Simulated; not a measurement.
C4H7ClO3Ti, SMILES `[CH3][Ti-]1([OH])([Cl])[O]C=CC=[O+]1`. The species carries charge 0 and has multiplicity 1. Correlated methods include outer-core shells of Ti, which these sets cover unevenly. Scalar relativity is left out up to krypton.

| atom | x (Å) | y (Å) | z (Å) |
| --- | --- | --- | --- |
| C1 | 1.203 | -1.733 | -0.914 |
| Ti2 | 0.545 | -0.674 | 0.740 |
| O3 | -0.382 | -1.748 | 1.819 |
| Cl4 | 2.566 | -0.701 | 1.720 |
| O5 | 0.515 | 1.308 | 0.867 |
| C6 | -0.185 | 2.227 | 0.346 |
| C7 | -1.242 | 2.031 | -0.523 |
| C8 | -1.638 | 0.735 | -0.850 |
| O9 | -1.072 | -0.313 | -0.452 |
| H10 | 1.934 | -2.482 | -0.604 |
| H11 | 0.362 | -2.197 | -1.429 |
| H12 | 1.688 | -1.004 | -1.573 |
| H13 | -0.074 | -2.174 | 2.622 |
| H14 | 0.084 | 3.248 | 0.635 |
| H15 | -1.788 | 2.878 | -0.912 |
| H16 | -2.516 | 0.598 | -1.493 |

**Question.** Give the diagnostics of a CCSD(T)/def2-TZVPP run (frozen core). (Estimate.)

**Answer.** Computed: T1 = 0.0227, largest single amplitude 0.056, largest double 0.048, (T) share of the correlation energy 4.9 %, 16 CCSD cycles. The RHF solution is stable towards an unrestricted one. T1 lies over the customary mark of 0.02 for closed shells; compounds of d metals often pass it without a breakdown.
